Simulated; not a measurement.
The numbers below are computed, except where a source is named.
Exchange energies: the exact (Fock) value of the Kohn-Sham orbitals and density-functional approximations, as 100 (|E| - |E exact|)/|E exact|, negative where the magnitude is too small. Species: Ho57+ [Ne]; Hf4+ [Xe] 4f14; Li [He] 2s1. Level of theory: non-relativistic Kohn-Sham, exchange-only LDA, spin-polarised, spherical densities, point nucleus (a radial shooting solver on a logarithmic mesh with Libxc functionals). Every spin shell is full or empty, so the densities are truly spherical. Functionals are evaluated on that one density, not self-consistently.

functional,Ho57+,Hf4+,Li
exact (hartree),-111.868,-288.120,-1.74060
LDA,-8.09,-3.83,-13.51
PBE,-1.06,-0.17,-1.09
PW91,-0.63,+0.23,-0.76
OPTX,+0.02,+1.95,+0.07
AM05,-6.99,-3.61,-10.46
SOGGA,-3.85,-1.71,-5.70
G96,-0.10,+0.64,+0.05
EV93,+0.60,-0.29,+4.89
r2SCAN,-0.05,-0.03,+0.14
MS2,-0.38,-0.49,+0.63

Run times: 3 timed runs behind this needed 0.11 to 0.38 s of wall time each, on one thread (processor not recorded).
